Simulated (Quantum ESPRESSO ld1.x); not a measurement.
One sound ld1.x (Quantum ESPRESSO 7.5) input for the actinium ion Ac+ gives E = -25690.631 hartree in 26 iterations:

```
 &input
    zed=89.0,
    iswitch=1,
    rel=1,
    dft='PZ',
    config='[Rn] 7s2',
    verbosity='high',
    prefix='ld1',
    max_out_wfc=37,
    file_charge='ld1.rho',
 /
```

Changed or added lines, one case at a time, and what came of them:

- config='[Rn] 7s2 1s1': refused. The program stops in el_config with "wavefunction 1S found too many times": the bracketed core already holds 1s.
- dft='SCAN': refused. The program stops in set_dft_from_name with "libxc needed for this functional": this build has no Libxc.
- lsd=1 dft='PW91': silently wrong. The run ends normally, but in this build (ld1.x 7.5) Etot and Exc of a spin-polarised run lack the gradient corrections of exchange and correlation and come out near their LSDA values (nitrogen, PBE: -54.132 hartree against -54.536 from two other codes). The eigenvalues and orbitals are those of the GGA; the energies must not be used.
- atom='Jo' (without zed): crashed. The symbol names no element; the program warns, takes a nuclear charge of zero and dies without a result.
- relpert=.true.: refused. The program stops in ld1_readin with "perturbative SO-splitting for AE calculations with rel=0 only": the perturbative correction needs rel = 0.
- atom='Ac': harmless. atom and zed name the same element, and the result equals that of the sound run.
- dx=0.2: inaccurate. The radial step is too large to integrate the orbitals; the run ends without a warning, but the energy is off by +0.9435 hartree against the default mesh.
